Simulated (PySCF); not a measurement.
H$_{3}$AlCl$_{2}$O (SMILES O.[Cl][AlH][Cl]), singlet, geometry from GFN2-xTB (such geometries of metal compounds can be far from the true shape); DF-CAMB3LYP/cc-pVTZ run with PySCF.

The PySCF input:
```python
from pyscf import gto, scf, dft

mol = gto.M(
    atom='''
Al   -0.36320810    0.14938659    0.35375760
H    -1.47130026    0.32044638    1.39339554
Cl    1.54066332    0.31585539    1.09935958
Cl   -0.89222251    0.68520174   -1.55448935
O    -0.47623658   -1.81955781    0.18334962
H     0.02344745   -2.44302034    0.72130418
H    -1.04404295   -2.28096025   -0.44313938
''',
    basis='cc-pvtz',
    verbose=4,
    max_memory=1800,
)

mf = dft.RKS(mol)
mf.xc = 'camb3lyp'
mf = mf.density_fit(auxbasis='def2-universal-jkfit')
mf.kernel()
```

Q: Write the output that PySCF gives for this input, abridged.

A: 
```
PySCF version 2.14.0

[INPUT] verbose = 4
[INPUT] num. atoms = 7
[INPUT] num. electrons = 58
[INPUT] charge = 0
[INPUT] spin (= nelec alpha-beta = 2S) = 0
[INPUT] symmetry False subgroup None
[INPUT] Mole.unit = angstrom
[INPUT] Symbol           X                Y                Z      unit          X                Y                Z       unit  Magmom
[INPUT]  1 Al    -0.363208100000   0.149386590000   0.353757600000 AA   -0.686363835224   0.282299741783   0.668504978483 Bohr   0.0
[INPUT]  2 H     -1.471300260000   0.320446380000   1.393395540000 AA   -2.780354538401   0.605555895808   2.633135953790 Bohr   0.0
[INPUT]  3 Cl     1.540663320000   0.315855390000   1.099359580000 AA    2.911431724963   0.596880182068   2.077488518617 Bohr   0.0
[INPUT]  4 Cl    -0.892222510000   0.685201740000  -1.554489350000 AA   -1.686056186072   1.294843628675  -2.937559135053 Bohr   0.0
[INPUT]  5 O     -0.476236580000  -1.819557810000   0.183349620000 AA   -0.899956706700  -3.438465928713   0.346480566843 Bohr   0.0
[INPUT]  6 H      0.023447450000  -2.443020340000   0.721304180000 AA    0.044309258819  -4.616639359342   1.363067352704 Bohr   0.0
[INPUT]  7 H     -1.044042950000  -2.280960250000  -0.443139380000 AA   -1.972955237783  -4.310390173519  -0.837412063210 Bohr   0.0

nuclear repulsion = 267.746123509174
number of shells = 54
number of NR pGTOs = 267
number of NR cGTOs = 174
basis = cc-pvtz
ecp = {}

******** <class 'pyscf.df.df_jk.DFRKS'> ********
method = DFRKS
initial guess = minao
damping factor = 0
level_shift factor = 0
DIIS = <class 'pyscf.scf.diis.CDIIS'>
diis_start_cycle = 1
diis_space = 8
diis_damp = 0
SCF conv_tol = 1e-09
SCF conv_tol_grad = None
SCF max_cycles = 50
direct_scf = False
XC library pyscf.dft.libxc version 7.1.2
    S. Lehtola, C. Steigemann, M. J. T. Oliveira, and M. A. L. Marques,  SoftwareX 7, 1–5 (2018)
XC functionals = camb3lyp
    T. Yanai, D. P. Tew, and N. C. Handy,  Chem. Phys. Lett. 393, 51 (2004)
radial grids:
    Treutler-Ahlrichs [JCP 102, 346 (1995); DOI:10.1063/1.469408] (M4) radial grids

becke partition: Becke, JCP 88, 2547 (1988); DOI:10.1063/1.454033
pruning grids: <function nwchem_prune>
grids dens level: 3
symmetrized grids: False
atomic radii adjust function: <function treutler_atomic_radii_adjust>
small_rho_cutoff = 0
Set gradient conv threshold to 3.16228e-05
Initial guess from minao.
tot grids = 100448
******** <class 'pyscf.df.df.DF'> ********
auxbasis = def2-universal-jkfit
Create RSH-DF object <pyscf.df.df.DF object> for omega=0.33
******** <class 'pyscf.df.df.DF'> ********
auxbasis = auxmol.basis = def2-universal-jkfit
init E= -1240.31706380607
  HOMO = -0.36349128769365  LUMO = -0.0124399000030682  gap/eV = 9.55259
cycle= 1 E= -1240.04396442395  delta_E= 0.273  |g|= 0.589  |ddm|= 1.71
  HOMO = -0.323758762930274  LUMO = 0.00718489471181094  gap/eV = 9.00544
cycle= 2 E= -1240.05779269431  delta_E= -0.0138  |g|= 0.595  |ddm|= 0.637
  HOMO = -0.342405290739793  LUMO = -0.00297070484876016  gap/eV = 9.23649
cycle= 3 E= -1240.11480986852  delta_E= -0.057  |g|= 0.0638  |ddm|= 0.267
  HOMO = -0.347919592871451  LUMO = 0.00598697199974829  gap/eV = 9.63029
cycle= 4 E= -1240.11547303697  delta_E= -0.000663  |g|= 0.0256  |ddm|= 0.0439
  HOMO = -0.348498777458394  LUMO = 0.0060949302397173  gap/eV = 9.64899
cycle= 5 E= -1240.11559543415  delta_E= -0.000122  |g|= 0.00343  |ddm|= 0.0154
  HOMO = -0.348056654303237  LUMO = 0.0062038523539627  gap/eV = 9.63992
cycle= 6 E= -1240.1155988877  delta_E= -3.45e-06  |g|= 0.00122  |ddm|= 0.00358
  HOMO = -0.348157607654915  LUMO = 0.00613235445428728  gap/eV = 9.64072
cycle= 7 E= -1240.11559933252  delta_E= -4.45e-07  |g|= 0.000226  |ddm|= 0.00115
  HOMO = -0.348133502451487  LUMO = 0.0061283640295251  gap/eV = 9.63996
cycle= 8 E= -1240.11559935004  delta_E= -1.75e-08  |g|= 3.87e-05  |ddm|= 0.000245
  HOMO = -0.348136133357  LUMO = 0.00612617156693673  gap/eV = 9.63997
cycle= 9 E= -1240.11559935075  delta_E= -7.11e-10  |g|= 6.89e-06  |ddm|= 6.23e-05
  HOMO = -0.348136152229982  LUMO = 0.00612629291053501  gap/eV = 9.63997
Extra cycle  E= -1240.11559935078  delta_E= -2.41e-11  |g|= 3.58e-06  |ddm|= 1.08e-05
converged SCF energy = -1240.11559935078
```
